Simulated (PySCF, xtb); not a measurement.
C₄H₁₀BN, SMILES C/C=N/B(C)C. Other conformers were not sampled.

Harmonic wavenumbers (cm⁻¹) from GFN2-xTB in xtb at its own minimum, in rising order: 28, 69, 88, 95, 129, 215, 252, 335, 450, 469, 668, 763, 834, 838, 878, 908, 976, 1012, 1098, 1109, 1261, 1372, 1377, 1385, 1407, 1464, 1470, 1499, 1501, 1507, 1509, 1940, 2892, 3010, 3019, 3021, 3023, 3027, 3033, 3039, 3040, 3057.

What does PySCF 2.14.0 with PBE-D3(BJ)/def2-SVP give at its own minimum? (Estimate from the structure and the level; the computed values follow.)

77, 82, 107, 133, 143, 234, 269, 373, 482, 507, 647, 721, 772, 823, 832, 897, 922, 1022, 1080, 1103, 1212, 1255, 1260, 1316, 1368, 1380, 1383, 1395, 1395, 1401, 1431, 1900, 2924, 2961, 2963, 2964, 3036, 3040, 3040, 3073, 3074, 3094. Paired by order, the mean absolute difference is 45 cm⁻¹ and the zero-point energies are 84.4 and 83.0 kcal/mol.
